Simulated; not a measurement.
CH₅FOSSi (`OC(F)[SiH2]S`). Total charge 0; spin multiplicity 1. The geometry is a stationary point of PBE0-D4/def2-TZVP. It is one conformer, not always the lowest.

```xyz
10

O     0.119    1.823    0.059
C    -0.357    0.785   -0.700
F    -1.725    0.595   -0.459
Si    0.502   -0.876   -0.294
S     0.555   -0.982    1.844
H     0.266    1.502    0.961
H    -0.271    1.088   -1.748
H    -0.227   -2.016   -0.899
H     1.920   -0.849   -0.725
H    -0.782   -1.070    1.960
```

Problem. What is the dipole moment at B3LYP/def2-TZVPP? (An estimate is asked.)

Solution. The program gave: 1.45 D, with components (0.73, -1.23, -0.22) D in this frame, pointing from negative to positive charge.

Problem. And with PBE, r2SCAN, ωB97M-V? (Best estimate.)

Solution. The calculation gave: PBE 1.24 D, r2SCAN 1.31 D, ωB97M-V 1.46 D.

Problem. Give the Mulliken charges with B3LYP, r2SCAN, PBE in def2-TZVPP. (Estimate.)

Solution. The program gave:
| atom | B3LYP | r2SCAN | PBE |
| --- | --- | --- | --- |
| O1 | -0.29 | -0.31 | -0.25 |
| C2 | 0.18 | 0.21 | 0.14 |
| F3 | -0.25 | -0.23 | -0.20 |
| Si4 | 0.33 | 0.35 | 0.25 |
| S5 | -0.28 | -0.29 | -0.27 |
| H6 | 0.19 | 0.21 | 0.19 |
| H7 | 0.09 | 0.04 | 0.08 |
| H8 | -0.05 | -0.06 | -0.04 |
| H9 | -0.05 | -0.06 | -0.04 |
| H10 | 0.13 | 0.13 | 0.14 |

B3LYP here is the variant with VWN-RPA as its local correlation; programs differ in this.

Wall times of runs on this molecule (10 atoms): PBE0-D4/def2-TZVPP single point, 2.5 s; wB97M-V/def2-TZVPP single point, 9.5 s; PBE0-D4/def2-TZVP relaxation, 30 s. They ran on 4 threads of Arm Neoverse V2. The hosts were shared with other jobs. The program was a development build.
